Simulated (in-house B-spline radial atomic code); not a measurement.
**Response and correlation of Ac⁺**

Closed shell [Rn] 7s2. Computed with a B-spline radial code for spherical atoms: Dirac-Hartree-Fock, relativistic RPA (time-dependent Dirac-Hartree-Fock) for the response and second-order many-body perturbation theory for correlation, no-pair Dirac-Coulomb Hamiltonian, finite nucleus.

| multipole (bohr³, bohr⁵, bohr⁷) | uncoupled | coupled RPA |
| --- | --- | --- |
| dipole | 97.174 | 123.25 |
| quadrupole | 1382.3 | ? |
| octupole | 27299 | 40689 |

(1) What is the coupled quadrupole polarisability?

(2) Which subshells carry the dipole polarisability?

(3) What does the dipole shielding factor come to?

Dipole polarisability at imaginary frequency:

| u (Eh) | α(iu) (bohr³) |
| --- | --- |
| 0 | 123.2 |
| 0.0566 | 106.5 |
| 0.141 | 66.43 |
| 0.283 | 32.13 |
| 0.424 | 19.86 |
| 0.566 | 14.13 |
| 0.849 | 8.757 |
| 1.13 | 6.159 |
| 1.41 | 4.635 |
| 1.98 | 2.947 |
| 2.83 | 1.799 |
| 4.24 | 0.9991 |
| 5.66 | 0.6374 |
| 8.49 | 0.3234 |
| 14.1 | 0.1298 |
| 28.3 | 0.03483 |

(4) What dispersion coefficients follow for two such ions (the dispersion part alone)?

Lowest J = 1 odd-parity excitations:

```json
{"energy (eV)": "1.5302", "oscillator strength": "0.0158", "leading channel": "7s1/2 → p1/2", "weight": "0.812"}
{"energy (eV)": "3.9501", "oscillator strength": "2.26", "leading channel": "7s1/2 → p3/2", "weight": "0.799"}
{"energy (eV)": "6.6282", "oscillator strength": "0.00274", "leading channel": "7s1/2 → p1/2", "weight": "0.919"}
{"energy (eV)": "6.9964", "oscillator strength": "0.0544", "leading channel": "7s1/2 → p3/2", "weight": "0.916"}
{"energy (eV)": "8.284", "oscillator strength": "0.00235", "leading channel": "7s1/2 → p1/2", "weight": "0.944"}
{"energy (eV)": "8.4804", "oscillator strength": "0.00957", "leading channel": "7s1/2 → p3/2", "weight": "0.942"}
{"energy (eV)": "9.6937", "oscillator strength": "0.00381", "leading channel": "7s1/2 → p1/2", "weight": "0.958"}
{"energy (eV)": "9.9342", "oscillator strength": "0.00288", "leading channel": "7s1/2 → p3/2", "weight": "0.956"}
```

For an outer ns² shell RPA puts the lowest triplet far too low, and second order misses the ns²-np² near-degeneracy.

Second-order correlation energy by the highest angular momentum of the excited pair (hartree): s -0.0377, p -0.3224, d -0.9561, f -1.971, g -1.619, h -0.5867, i -0.2702, k -0.1359.

(5) What is the second-order correlation energy at the partial-wave limit?

Results:

(1) 3106.6 atomic units, +125 % against the uncoupled value.

(2) 7s1/2 102.1 %, 6p3/2 -1.2 %, 6p1/2 -0.5 %.

(3) The dipole shielding factor is 0.983, against the exact N/Z = 88/89 = 0.989 of the non-relativistic theorem.

(4) C6 = (3/π)∫α(iu)²du = 1846 hartree·bohr⁶ and C8 = 166200 hartree·bohr⁸.

(5) The listed waves sum to -5.8988 hartree; extrapolating the increments as (l + 1/2)⁻⁴ gives -6.1767 hartree, -1.91 eV per electron.

Timing: the calculation behind this took 32 s (wall time) on one thread (processor not recorded).
